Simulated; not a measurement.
Input (PBE/def2-TZVP):

Input:
```yaml
crystal:
  periodic: [false, false, false]
  atoms:
    - {symbol: Y, position_ang: [-0.00000000, -0.00000000, -0.30669767]}
    - {symbol: O, position_ang: [0.00000000, 0.00000000, 1.49515112]}
basis:
  gaussian:
    orbitals: def2-TZVP
hamiltonian:
  xc: {name: PBE}
magnetization: {spin_polarized: true, initial_magnetization: 1}
relax: {f_tol: 0.003, max_steps: 100}
```

End of the output:

```
the calculation of the forces begins
reference -3088.94867572 eV, -113.5167700682 hartree; 10, 9 occupied and 61, 62 virtual orbitals, 487 factors
relax step   1: F+E_penalty+E_count = -3088.94863396 eV  Δ(F+E_penalty+E_count) = +0.000e0 eV  max|allowed force component| = 1.242e-1 eV/Å  Δτ_max = 0.0000 Å  (33 SCF iters, accepted)
these checks for a lower state are left out or cut short: starts, cluster_reference, orbital_swaps, neighbouring_geometries, increment
integrals: 0.01 GiB planned
487 factors; their error is unknown
mean field: 0.18 GiB planned
mean field -3088.94883838 eV, -113.5167760458 hartree, gradient 9.7e-6 eV, S^2 0.752080; 0 other end points of the search recorded, 0 dependent functions left out
the calculation of the forces begins
reference -3088.94888016 eV, -113.5167775812 hartree; 10, 9 occupied and 61, 62 virtual orbitals, 487 factors
relax step   2: F+E_penalty+E_count = -3088.94883838 eV  Δ(F+E_penalty+E_count) = -2.044e-4 eV  max|allowed force component| = 1.882e-2 eV/Å  Δτ_max = 0.0014 Å  (29 SCF iters, accepted)
these checks for a lower state are left out or cut short: starts, cluster_reference, orbital_swaps, neighbouring_geometries, increment
integrals: 0.01 GiB planned
487 factors; their error is unknown
mean field: 0.18 GiB planned
mean field evaluation 32: about -3088.9488 eV, gradient 1.2e-5 eV
mean field -3088.94884323 eV, -113.5167762241 hartree, gradient 4.0e-5 eV, S^2 0.752083; 0 other end points of the search recorded, 0 dependent functions left out
the calculation of the forces begins
reference -3088.94888502 eV, -113.5167777596 hartree; 10, 9 occupied and 61, 62 virtual orbitals, 487 factors
relax step   3: F+E_penalty+E_count = -3088.94884323 eV  Δ(F+E_penalty+E_count) = -4.851e-6 eV  max|allowed force component| = 4.319e-5 eV/Å  Δτ_max = 0.0003 Å  (21 SCF iters, accepted)
integrals: 0.01 GiB planned
487 factors; their error is unknown
mean field: 0.18 GiB planned
mean field -3088.94884323 eV, -113.5167762241 hartree, gradient 4.0e-5 eV, S^2 0.752083; 3 other end points of the search recorded, 0 dependent functions left out
the calculation of the forces begins
reference -3088.94888502 eV, -113.5167777596 hartree; 10, 9 occupied and 61, 62 virtual orbitals, 487 factors
Total energy: -3088.94888502 eV, -113.5167777596 hartree
Atom 0 at     0.000000    -0.000000    -0.308387 Å, force     0.000000     0.000000    -0.000043 eV/Å
Atom 1 at    -0.000000     0.000000     1.496840 Å, force    -0.000000    -0.000000     0.000043 eV/Å
Dipole moment:    -0.000000    -0.000000    -0.918308 e Å
```

The spin state was set by rule; other spins were not relaxed.
